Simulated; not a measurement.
Gas-phase electronic energies from the program, PBE0-D4/def2-TZVP geometries. CCSD(T)/CBS adds triple-zeta CCSD(T) − MP2 to the extrapolated MP2 energy (def2 sets, frozen cores). def2 core potentials past Kr. For Br, Ga, Sn outer-core shells are correlated without core-valence functions, which leaves a few kJ/mol of doubt a bond. Scalar relativity is left out up to krypton. Each species was taken in one conformer, which may not be the lowest.

Consider the substitution at a C–O bond: `CC(C)[O][Ga]([Br])[O][SiH3]` + `[NH2][Sn]([Cl])([Cl])[Cl]` → `CC(C)[NH][Sn]([Cl])([Cl])[Cl]` + `[OH][Ga]([Br])[O][SiH3]`.

```csv
species,HF/CBS(def2) energy (Eh)
`CC(C)[O][Ga]([Br])[O][SiH3]`,-5054.17488
`[NH2][Sn]([Cl])([Cl])[Cl]`,-1647.73778
`CC(C)[NH][Sn]([Cl])([Cl])[Cl]`,-1764.87972
`[OH][Ga]([Br])[O][SiH3]`,-4937.03249
```

Task: Work out ΔE.

Result: ΔE = (-1764.87972) + (-4937.03249) − (-5054.17488) − (-1647.73778) = 0.00045 Eh = +0.3 kcal/mol. CCSD(T)/CBS gives -3.6 kcal/mol.

Largest T1 diagnostic among the species: 0.012.

Leaving LDA and LC-ωPBE aside and taking each functional with its dispersion term where it has one, the values, not all of them listed here, spread over 1.7 kcal/mol, from PBE-QIDH to BLYP-D4. LDA lies −1.6 kcal/mol from PBE without D4. In def2-TZVPP, CCSD(T) changes the Hartree–Fock value by −3.4 kcal/mol (the triples alone add −0.4 kcal/mol) and MP2 changes it by −4.8 kcal/mol.

Wall times of runs on species here (7 to 18 atoms): BLYP-D4/def2-TZVPP single point (4 runs), 2.8 to 6 s each on 2 to 4 threads, plus one NVIDIA H100 GPU for 2 of the runs; PBE0-D4/def2-TZVP vibrational analysis (3 runs), 56 s to 8.9 min each on 2 to 4 threads, plus one NVIDIA H100 GPU for 2 of the runs. The processor was AMD EPYC 7R13 (where recorded). Some hosts and some GPUs were shared, and the program was a development build.
